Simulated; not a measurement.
Program: an electronic-structure code. Geometries: PBE0-D4/def2-TZVP. ΔE: electronic, gas phase. CCSD(T)/CBS is the MP2 limit (def2-TZVPP, def2-QZVPP) plus CCSD(T) − MP2 in def2-TZVPP, frozen cores. DFT in def2-TZVPP. B3LYP here is the variant with VWN-RPA as its local correlation; programs differ in this. For Se outer-core shells are correlated without core-valence functions, which leaves a few kJ/mol of doubt a bond. Scalar relativity is left out up to krypton. One conformer a species, not always the lowest.

Reaction (formal exchange of groups at the Se–Si bond): `C=C(F)[SiH2][SeH]` + `C1C[SiH2]1` → `[SeH]C1C[SiH2]1` + `C=C(F)[SiH3]`

`C=C(F)[SiH2][SeH]`:

Z-matrix (Å, degrees):
```
Si
Se 1 2.273
C 1 1.874 2 112.2
H 1 1.483 2 112.3 3 -119.6
H 1 1.482 2 104.3 3 119.7
H 2 1.469 1 92.8 3 62.2
F 3 1.349 1 115.4 2 60.7
C 3 1.325 1 125.1 2 -119.0
H 8 1.084 3 121.8 1 179.8
H 8 1.082 3 119.6 1 -0.3
```

`C1C[SiH2]1`:

```xyz
9

C    -0.459    0.824   -0.191
C    -0.345   -0.317    0.841
Si    0.769   -0.486   -0.623
H    -0.104    1.799    0.128
H    -1.390    0.880   -0.745
H     0.083   -0.054    1.803
H    -1.204   -0.972    0.931
H     0.438   -1.470   -1.675
H     2.212   -0.204   -0.471
```

`[SeH]C1C[SiH2]1`:

```xyz
10

Se   -0.541   -1.468    1.599
C     0.451   -0.191    0.549
C     0.531   -0.508   -0.960
Si   -0.405    1.028   -0.547
H    -1.277   -0.495    2.418
H     1.396    0.085    1.006
H     1.519   -0.443   -1.405
H    -0.028   -1.376   -1.296
H     0.236    2.341   -0.773
H    -1.880    1.026   -0.591
```

`C=C(F)[SiH3]`:

Cartesian coordinates in Å:
```
C 0.874 0.224 -1.292
C 0.674 0.058 0.006
F 1.741 0.054 0.840
Si -0.977 -0.184 0.865
H 1.870 0.357 -1.701
H 0.030 0.228 -1.968
H -2.032 -0.156 -0.177
H -0.987 -1.486 1.577
H -1.194 0.906 1.850
```

(1) Is it downhill or uphill in electronic energy at CCSD(T)/CBS, and by how much? (An estimate is asked.)

(2) What do these levels give: PBE, PBE0, B3LYP, HF/def2-TZVPP, SCS-MP2/def2-TZVPP, HF/def2-QZVPP? (An estimate is asked.)

Largest T1 diagnostic among the species: 0.013.

Results:

(1) The calculation gave: Uphill: ΔE = +24.7 kcal/mol.

(2) The program gave: PBE 25.4, PBE0 26.1, B3LYP 25.1, HF/def2-TZVPP 25.5, SCS-MP2/def2-TZVPP 23.3, HF/def2-QZVPP 25.4 kcal/mol.

In def2-TZVPP, CCSD(T) changes the Hartree–Fock value by −1.8 kcal/mol (the triples alone add −0.3 kcal/mol) and MP2 changes it by −1.6 kcal/mol.

Wall times of runs on species here (9 to 10 atoms): PBE0-D4/def2-TZVPP single point (4 runs), 2.3 to 4 s each on 2 to 4 threads; MP2/def2-QZVPP single point (4 runs), 15 to 30 s each on 2 to 4 threads; PBE0-D4/def2-TZVP relaxation (4 runs), 15 to 45 s each on 2 to 4 threads; CCSD(T)/def2-TZVPP single point (4 runs), 25 s to 4.4 min each on 2 to 4 threads; PBE0-D4/def2-TZVP vibrational analysis (2 runs), 94 s to 1.8 min each on 2 threads. They ran on various Arm Neoverse and Intel Xeon processors. The hosts were shared, so the times are rough. The program was a development build.
